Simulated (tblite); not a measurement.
3-bromostyrene, C8H7Br.
Atom-mapped SMILES: `[CH2:1]=[CH:2][c:3]1[cH:4][cH:5][cH:6][c:7]([Br:8])[cH:9]1` (hydrogens: H10, H11 on C1; H12 on C2; H13 on C4; H14 on C5; H15 on C6; H16 on C9)

Computed with GFN2-xTB (tblite), gas phase: L-BFGS steps from a force-field or distance-geometry start until the largest atomic force falls under 0.01 eV/Å.

Step 7: E = -673.2201 eV
```
atom  x, y, z in Å  |  force x, y, z in eV/Å
C1      2.7330    0.7762   -0.4242    0.015   0.037  -0.001
C2      1.9137   -0.2449   -0.2058   -0.007  -0.012  -0.008
C3      0.4653   -0.2019   -0.0347   -0.021  -0.004   0.016
C4     -0.2259   -1.3950    0.1884   -0.010  -0.022  -0.008
C5     -1.5975   -1.4097    0.3541   -0.022  -0.031   0.024
C6     -2.3246   -0.2333    0.3068   -0.017  -0.026   0.007
C7     -1.6416    0.9506    0.0896    0.029  -0.052  -0.004
Br8    -2.6234    2.5813    0.0228   -0.029   0.087  -0.005
C9     -0.2722    0.9817   -0.0805    0.036   0.029   0.005
H10     2.4055    1.7982   -0.5004   -0.058   0.009   0.005
H11     3.7929    0.6212   -0.5366   -0.018  -0.006   0.003
H12     2.3385   -1.2391   -0.1455   -0.028  -0.034   0.011
H13     0.3193   -2.3254    0.2327    0.047  -0.018  -0.008
H14    -2.1113   -2.3438    0.5265    0.009   0.002  -0.007
H15    -3.3960   -0.2347    0.4381    0.022   0.005  -0.008
H16     0.2166    1.9276   -0.2428    0.052   0.036  -0.022
```

Step 8: E = -673.2208 eV
```
atom  x, y, z in Å  |  force x, y, z in eV/Å
C1      2.7310    0.7775   -0.4237   -0.003  -0.005   0.001
C2      1.9129   -0.2451   -0.2057   -0.023  -0.001  -0.001
C3      0.4644   -0.2014   -0.0333    0.010  -0.022  -0.004
C4     -0.2251   -1.3961    0.1880   -0.016  -0.008   0.004
C5     -1.5970   -1.4102    0.3546   -0.008  -0.025   0.014
C6     -2.3234   -0.2330    0.3066    0.008  -0.045   0.011
C7     -1.6405    0.9508    0.0899    0.019  -0.036  -0.008
Br8    -2.6219    2.5814    0.0226   -0.036   0.092  -0.005
C9     -0.2714    0.9829   -0.0804    0.045   0.007   0.010
H10     2.4019    1.7994   -0.5004   -0.047  -0.009   0.008
H11     3.7902    0.6209   -0.5362   -0.001   0.008  -0.001
H12     2.3337   -1.2417   -0.1448   -0.008   0.001   0.005
H13     0.3234   -2.3257    0.2316    0.017   0.006  -0.008
H14    -2.1111   -2.3441    0.5266    0.004   0.000  -0.006
H15    -3.3944   -0.2339    0.4374    0.004   0.004  -0.004
H16     0.2197    1.9274   -0.2441    0.037   0.034  -0.017
```

Step 9: E = -673.2213 eV
```
atom  x, y, z in Å  |  force x, y, z in eV/Å
C1      2.7294    0.7784   -0.4233   -0.016  -0.026   0.002
C2      1.9120   -0.2453   -0.2056   -0.019  -0.003   0.003
C3      0.4638   -0.2016   -0.0324    0.017  -0.018  -0.015
C4     -0.2248   -1.3972    0.1878   -0.009   0.002   0.012
C5     -1.5967   -1.4110    0.3552    0.014  -0.029   0.004
C6     -2.3224   -0.2335    0.3067    0.004  -0.027   0.011
C7     -1.6394    0.9503    0.0900    0.021   0.005  -0.012
Br8    -2.6215    2.5832    0.0224   -0.024   0.061  -0.004
C9     -0.2701    0.9840   -0.0802    0.023  -0.013   0.013
H10     2.3985    1.8001   -0.5003   -0.034  -0.026   0.011
H11     3.7883    0.6209   -0.5359    0.004   0.018  -0.003
H12     2.3302   -1.2434   -0.1442    0.007   0.025   0.001
H13     0.3265   -2.3258    0.2307   -0.006   0.019  -0.007
H14    -2.1109   -2.3446    0.5266   -0.003  -0.009  -0.003
H15    -3.3933   -0.2332    0.4368    0.001   0.000  -0.002
H16     0.2227    1.9278   -0.2454    0.020   0.020  -0.010
```

Task: Estimate the geometry and energy of step 10. (The exact step hangs on the optimiser's Hessian estimate; all steps are aligned on step 9, rigid shifts and turns removed.)

Result: E = -673.2216 eV, largest force 0.042 eV/Å
```
atom  x, y, z in Å  |  force x, y, z in eV/Å
C1      2.7284    0.7784   -0.4231   -0.016  -0.028   0.001
C2      1.9114   -0.2456   -0.2055   -0.009  -0.003   0.004
C3      0.4637   -0.2020   -0.0322    0.011  -0.006  -0.015
C4     -0.2247   -1.3977    0.1878    0.001   0.005   0.012
C5     -1.5964   -1.4120    0.3556    0.009  -0.005  -0.001
C6     -2.3218   -0.2341    0.3069    0.021  -0.005   0.005
C7     -1.6384    0.9500    0.0898    0.001   0.022  -0.007
Br8    -2.6217    2.5853    0.0222   -0.004   0.023  -0.003
C9     -0.2690    0.9844   -0.0799    0.011  -0.008   0.007
H10     2.3961    1.7999   -0.5000   -0.026  -0.031   0.011
H11     3.7874    0.6212   -0.5359    0.001   0.022  -0.003
H12     2.3285   -1.2439   -0.1439    0.018   0.023  -0.001
H13     0.3281   -2.3256    0.2301   -0.012   0.017  -0.006
H14    -2.1109   -2.3450    0.5265   -0.008  -0.021   0.000
H15    -3.3926   -0.2329    0.4364   -0.002  -0.002  -0.001
H16     0.2246    1.9284   -0.2462    0.005  -0.002  -0.003
```

The energy changes by -0.0003 eV. The first-order estimate −F·Δx gives -0.0004 eV and the mean of the old and new forces, exact on a quadratic surface, -0.0003 eV. The step makes an angle of 53° with the force vector and moves no atom by more than 0.002 Å.

The cost below is that of the whole relaxation. Hardware: one thread of an Arm Neoverse N1, on a shared host. Cost: 0.3 s.
